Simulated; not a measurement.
Results at the PBE0-D4/def2-TZVP geometry: size of the dipole moment (B3LYP/def2-TZVPP) 8.34 D; HOMO–LUMO gap (PBE0/def2-TZVPP) 7.89 eV; size of the dipole moment (ωB97M-V/def2-TZVPP) 8.31 D.

Each molecule was computed in one conformer, which needn't be the lowest.

**Question.** Which molecule gave them?
A. `[F][Cu-][P+](F)(F)F`
B. `CC[P+](CC)(CC)[Ga-]([Cl])([Cl])[Cl]`
C. `CC[P+](CC)(CC)[In-]([F])([F])[F]`
D. `CC[P+](CC)(CC)[Ga-]([F])([F])[F]`

**Answer.** B. The others give `CC[P+](CC)(CC)[In-]([F])([F])[F]`: 9.21, 7.47, 9.16; `CC[P+](CC)(CC)[Ga-]([F])([F])[F]`: 8.54, 8.42, 8.50; `[F][Cu-][P+](F)(F)F`: 4.82, 6.51, 5.01.

B3LYP here is the variant with VWN-RPA as its local correlation; programs differ in this.

Wall-clock time of a run on species here: PBE0-D4/def2-TZVP vibrational analysis, 1.8 min. It ran on 4 threads of Arm Neoverse V1. Shared host; development build.
